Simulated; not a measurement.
Calculated with an electronic-structure code (gas phase, PBE0-D4/def2-TZVP geometries, no zero-point term in ΔE). CCSD(T)/CBS is the MP2 limit (def2-TZVPP, def2-QZVPP) plus CCSD(T) − MP2 in def2-TZVPP, frozen cores. Functionals use def2-TZVPP. B3LYP here is the variant with VWN-RPA as its local correlation; programs differ in this. One conformer a species, not always the lowest.

Consider the substitution at a C–C bond: `CC(C)CC(=O)O` + `[NH2][Al]([OH])[SiH3]` → `C[O][Al]([NH2])[SiH3]` + `CCCC(=O)O`.

`CC(C)CC(=O)O`:

Z-matrix (Å, degrees):
```
C
C 1 1.521
H 1 1.094 2 110.8
H 1 1.093 2 111.5 3 -120.2
H 1 1.093 2 110.9 3 119.5
C 2 1.521 1 111.2 3 -61.6
C 2 1.532 1 109.8 3 61.9
H 2 1.095 1 108.5 3 179.2
H 6 1.092 2 110.8 1 -57.9
H 6 1.093 2 111.9 1 -178.2
H 6 1.094 2 110.8 1 61.7
C 7 1.499 2 113.4 1 177.5
H 7 1.092 2 110.5 1 -62.1
H 7 1.095 2 109.3 1 57.0
O 12 1.201 7 126.0 2 119.0
O 12 1.347 7 111.9 2 -60.8
H 16 0.967 12 106.4 7 179.7
```

`[NH2][Al]([OH])[SiH3]`:

Z-matrix (Å, degrees):
```
Si
Al 1 2.446
H 1 1.492 2 111.6
H 1 1.492 2 111.6 3 -119.3
H 1 1.491 2 112.0 3 120.3
O 2 1.699 1 123.0 3 60.0
N 2 1.762 1 120.8 3 -120.0
H 6 0.955 2 123.9 1 0.0
H 7 1.007 2 125.0 1 180.0
H 7 1.006 2 124.4 1 -0.0
```

`C[O][Al]([NH2])[SiH3]`:

```xyz
13

C     1.595   -0.584   -1.631
O     1.112    0.500   -0.898
Al   -0.091    0.702    0.270
N    -0.318    2.329    0.909
Si   -1.452   -1.180    1.034
H     1.077   -1.523   -1.394
H     1.477   -0.399   -2.704
H     2.662   -0.732   -1.431
H     0.211    3.140    0.632
H    -1.001    2.573    1.606
H    -2.446   -0.768    2.066
H    -2.212   -1.801   -0.090
H    -0.613   -2.258    1.632
```

`CCCC(=O)O`:

```xyz
14

C    -1.604   -0.318    0.269
C    -0.491    0.600    0.743
C     0.565    0.858   -0.330
C     1.260   -0.390   -0.791
O     1.325   -0.782   -1.924
O     1.833   -1.056    0.231
H    -1.219   -1.304   -0.006
H    -2.110    0.093   -0.609
H    -2.353   -0.463    1.050
H    -0.909    1.565    1.046
H    -0.008    0.177    1.628
H     1.331    1.535    0.061
H     0.124    1.320   -1.213
H     2.256   -1.836   -0.155
```

| level | ΔE (kJ/mol) | difference from CCSD(T)/CBS |
| --- | --- | --- |
| PBE-D4 | 60.4 | -8.9 |
| r2SCAN-D4 | 62.8 | -6.5 |
| B3LYP-D4 | 55.7 | -13.6 |
| ωB97X-V | 60.4 | -8.9 |
| ωB97M-V | 63.9 | -5.4 |
| B2PLYP | 59.7 | -9.6 |
| PBE0 | 60.4 | -8.9 |
| HF/def2-TZVPP | 48.4 | -20.9 |
| MP2/def2-TZVPP | 73.5 | 4.2 |
| SCS-MP2/def2-TZVPP | 66.1 | -3.2 |
| CCSD(T)/def2-TZVPP | 66.5 | -2.8 |
| HF/def2-QZVPP | 48.3 | -21.0 |
| SCS-MP2/def2-QZVPP | 67.8 | -1.5 |
| HF/CBS(def2) | 48.2 | -21.1 |
| MP2/CBS(def2) | 76.3 | 7.0 |
| CCSD/CBS(def2) | 67.3 | -2.0 |
| CCSD(T)/CBS | 69.3 | 0 |

Largest T1 diagnostic among the species: 0.013.

The D4 term adds +3.2 kJ/mol with B3LYP and +1.7 kJ/mol with PBE0; it sums over pairs of atoms, weighted by their polarisabilities, and B3LYP, whose exchange is more repulsive, gets the larger term. In def2-TZVPP, CCSD(T) changes the Hartree–Fock value by +18.1 kJ/mol (the triples alone add +1.9 kJ/mol) and MP2 changes it by +25.1 kJ/mol.

CCSD(T)/CBS has its own doubt, a few kJ/mol and more with outer-core shells, so smaller differences from it don't rank the levels.

Wall-clock times of runs on species here (10 to 17 atoms): PBE-D4/def2-TZVPP single point (4 runs), 2.3 to 6.5 s each on 2 to 4 threads, plus one NVIDIA H100 GPU for 2 of the runs; B3LYP-D4/def2-TZVPP single point (4 runs), 2.6 to 8 s each on 2 to 4 threads, plus one NVIDIA H100 GPU for 2 of the runs; wB97X-V/def2-TZVPP single point (4 runs), 3.2 to 12 s each on 2 to 4 threads, plus one NVIDIA H100 GPU for 2 of the runs; B97M-V/def2-TZVPP single point, 13 s on 2 threads; PBE0-D4/def2-TZVP relaxation (4 runs), 23 s to 2 min each on 2 to 4 threads, plus one NVIDIA H100 GPU for 2 of the runs; PBE0-D4/def2-TZVP vibrational analysis, 2.8 min on 2 threads. They ran on AMD EPYC 7R13 or Arm Neoverse V1. The hosts and some GPUs were shared with other jobs. The program was a development build.
